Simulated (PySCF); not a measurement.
A series of related molecules.

All values: PBE0/pcSseg-1 (PySCF) at GFN2-xTB geometries, gas phase, one conformer each.

Question: Rank by HOMO energy, lowest first.
A. `[SiH2](C[SiH3])C[SiH2]Cl`
B. `C=N[SiH2]C[SiH2]C[SiH3]`
C. `C=C(C)[SiH2]C[SiH2]C[SiH3]`
D. `C#C[SiH2]C[SiH2]C[SiH3]`
E. `[SiH2](C(C)C)C[SiH2]C[SiH3]`

Answer: A (-8.46 eV), D (-8.07 eV), E (-7.80 eV), C (-7.46 eV), B (-7.08 eV).

Question: Rank by the highest IAO charge on any atom, lowest value first.
A. `[SiH3]C[SiH2]C[SiH2]Cl`
B. `[SiH2](C[SiH3])C[SiH2]C(=C)C`
C. `C=N[SiH2]C[SiH2]C[SiH3]`

Answer: B (+0.766 e), A (+0.814 e), C (+0.890 e).

All values together:

```json
{"SMILES": "[SiH3]C[SiH2]C[SiH3]", "change": "parent", "formula": "C2H12Si3", "μ (D)": "0.81", "HOMO (eV)": "-8.46", "LUMO (eV)": "0.52", "lowest IAO charge (e)": "-0.826 (C)", "highest IAO charge (e)": "+0.766 (Si)", "lowest Hirshfeld charge (e)": "-0.246 (C)", "highest Hirshfeld charge (e)": "+0.339 (Si)"}
{"SMILES": "[SiH3]C[SiH2]C[SiH2]Cl", "change": "H on Si replaced by Cl", "formula": "C2H11ClSi3", "μ (D)": "2.12", "HOMO (eV)": "-8.46", "LUMO (eV)": "0.12", "lowest IAO charge (e)": "-0.839 (C)", "highest IAO charge (e)": "+0.814 (Si)", "lowest Hirshfeld charge (e)": "-0.251 (C)", "highest Hirshfeld charge (e)": "+0.345 (Si)"}
{"SMILES": "C#C[SiH2]C[SiH2]C[SiH3]", "change": "H on Si replaced by ethynyl", "formula": "C4H12Si3", "μ (D)": "0.23", "HOMO (eV)": "-8.07", "LUMO (eV)": "0.00", "lowest IAO charge (e)": "-0.827 (C)", "highest IAO charge (e)": "+0.779 (Si)", "lowest Hirshfeld charge (e)": "-0.246 (C)", "highest Hirshfeld charge (e)": "+0.359 (Si)"}
{"SMILES": "CC(C)[SiH2]C[SiH2]C[SiH3]", "change": "H on Si replaced by iPr", "formula": "C5H18Si3", "μ (D)": "0.69", "HOMO (eV)": "-7.80", "LUMO (eV)": "0.63", "lowest IAO charge (e)": "-0.827 (C)", "highest IAO charge (e)": "+0.770 (Si)", "lowest Hirshfeld charge (e)": "-0.248 (C)", "highest Hirshfeld charge (e)": "+0.338 (Si)"}
{"SMILES": "C=C(C)[SiH2]C[SiH2]C[SiH3]", "change": "H on Si replaced by isopropenyl", "formula": "C5H16Si3", "μ (D)": "0.78", "HOMO (eV)": "-7.46", "LUMO (eV)": "-0.05", "lowest IAO charge (e)": "-0.827 (C)", "highest IAO charge (e)": "+0.766 (Si)", "lowest Hirshfeld charge (e)": "-0.249 (C)", "highest Hirshfeld charge (e)": "+0.337 (Si)"}
{"SMILES": "O=C[SiH2]C[SiH2]C[SiH3]", "change": "H on Si replaced by CHO", "formula": "C3H12OSi3", "μ (D)": "1.95", "HOMO (eV)": "-7.06", "LUMO (eV)": "-1.58", "lowest IAO charge (e)": "-0.827 (C)", "highest IAO charge (e)": "+0.771 (Si)", "lowest Hirshfeld charge (e)": "-0.248 (C)", "highest Hirshfeld charge (e)": "+0.337 (Si)"}
{"SMILES": "C=N[SiH2]C[SiH2]C[SiH3]", "change": "H on Si replaced by N=CH2", "formula": "C3H13NSi3", "μ (D)": "2.44", "HOMO (eV)": "-7.08", "LUMO (eV)": "-0.92", "lowest IAO charge (e)": "-0.832 (C)", "highest IAO charge (e)": "+0.890 (Si)", "lowest Hirshfeld charge (e)": "-0.251 (C)", "highest Hirshfeld charge (e)": "+0.367 (Si)"}
```

Conformers: `[SiH3:1][CH2:2][SiH2:3][CH2:4][SiH3:5]` with Si1–C2–Si3–C4 -177°, C2–Si3–C4–Si5 51°; `[SiH3:1][CH2:2][SiH2:3][CH2:4][SiH2:5][Cl:6]` with Si1–C2–Si3–C4 65°, C2–Si3–C4–Si5 -171°, Si3–C4–Si5–Cl6 180°; `[CH:1]#[C:2][SiH2:3][CH2:4][SiH2:5][CH2:6][SiH3:7]` with C2–Si3–C4–Si5 174°, Si3–C4–Si5–C6 57°, C4–Si5–C6–Si7 57°; `[CH3:1][CH:2]([CH3:3])[SiH2:4][CH2:5][SiH2:6][CH2:7][SiH3:8]` with C1–C2–Si4–C5 -56°, C2–Si4–C5–Si6 -169°, Si4–C5–Si6–C7 -164°, C5–Si6–C7–Si8 -53°; `[CH2:1]=[C:2]([CH3:3])[SiH2:4][CH2:5][SiH2:6][CH2:7][SiH3:8]` with C1–C2–Si4–C5 -111°, C2–Si4–C5–Si6 177°, Si4–C5–Si6–C7 -172°, C5–Si6–C7–Si8 -55°; `[O:1]=[CH:2][SiH2:3][CH2:4][SiH2:5][CH2:6][SiH3:7]` with O1–C2–Si3–C4 23°, C2–Si3–C4–Si5 -35°, Si3–C4–Si5–C6 -49°, C4–Si5–C6–Si7 -56°; `[CH2:1]=[N:2][SiH2:3][CH2:4][SiH2:5][CH2:6][SiH3:7]` with C1–N2–Si3–C4 121°, N2–Si3–C4–Si5 49°, Si3–C4–Si5–C6 -71°, C4–Si5–C6–Si7 172°.

Q: Give the shifts from the parent, `[SiH3]C[SiH2]C[SiH3]`.

A: 
```json
{"SMILES": "[SiH3]C[SiH2]C[SiH2]Cl", "change in μ (D)": "+1.31", "change in HOMO (eV)": "0.00", "change in LUMO (eV)": "-0.40"}
{"SMILES": "C#C[SiH2]C[SiH2]C[SiH3]", "change in μ (D)": "-0.58", "change in HOMO (eV)": "+0.39", "change in LUMO (eV)": "-0.52"}
{"SMILES": "CC(C)[SiH2]C[SiH2]C[SiH3]", "change in μ (D)": "-0.12", "change in HOMO (eV)": "+0.66", "change in LUMO (eV)": "+0.11"}
{"SMILES": "C=C(C)[SiH2]C[SiH2]C[SiH3]", "change in μ (D)": "-0.03", "change in HOMO (eV)": "+1.00", "change in LUMO (eV)": "-0.57"}
{"SMILES": "O=C[SiH2]C[SiH2]C[SiH3]", "change in μ (D)": "+1.14", "change in HOMO (eV)": "+1.40", "change in LUMO (eV)": "-2.10"}
{"SMILES": "C=N[SiH2]C[SiH2]C[SiH3]", "change in μ (D)": "+1.63", "change in HOMO (eV)": "+1.38", "change in LUMO (eV)": "-1.44"}
```

Timing: 7 timed runs behind this (PBE0/pcSseg-1 NMR shielding; inputs of 17 to 26 atoms) needed 38 to 68 s of wall time each (median 50 s), on one thread of Arm Neoverse N1 or Arm Neoverse V1. The hosts were shared with other jobs, which can slow a run.
